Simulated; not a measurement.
C$_{2}$H$_{8}$BClSe at its PBE0-D4/def2-TZVP geometry, where that method's forces vanish. The species carries charge 0 and has multiplicity 1. The bonds changed during the relaxation, so this is another structure than the one it started from.

```xyz
13

C     0.4483   -1.5620    0.1556
B     0.0873   -0.2680   -0.6369
C     1.0451    0.9496   -0.8175
Cl   -1.4064   -0.2895   -1.6082
Se   -1.4179    1.1098    1.9961
H    -0.4220   -2.1297    0.4871
H     1.0053   -2.2173   -0.5291
H     1.1043   -1.3644    1.0058
H     1.7037    0.7214   -1.6675
H     0.5304    1.8786   -1.0661
H     1.6913    1.1075    0.0482
H    -1.9561    1.9846    0.9493
H    -2.4134    0.0794    1.6831
```

Q: What forces (eV/Å) does PBE-D4/def2-TZVPP give on these atoms in the Gaussian-basis code of the program? (Best estimate.)

A: The calculation gave: 
```
C1  -0.033  0.090 -0.038
B2   0.017  0.028  0.083
C3  -0.072 -0.070  0.024
Cl4 -0.185 -0.007 -0.132
Se5  0.298  0.031  0.265
H6  -0.162 -0.127  0.066
H7   0.110 -0.141 -0.115
H8   0.134  0.026  0.166
H9   0.137 -0.025 -0.161
H10 -0.086  0.190 -0.057
H11  0.137  0.037  0.162
H12 -0.112  0.135 -0.190
H13 -0.184 -0.166 -0.075
```

Wall-clock times of runs on this molecule (13 atoms): PBE-D4/def2-TZVPP single point, 11 s; PBE0-D4/def2-TZVPP single point, 16 s; PBE0-D4/def2-TZVP relaxation, 2.7 min; PBE0-D4/def2-TZVP vibrational analysis, 12 min. They ran on 4 threads of AMD EPYC 7571. The hosts were shared, and the program was a development build.
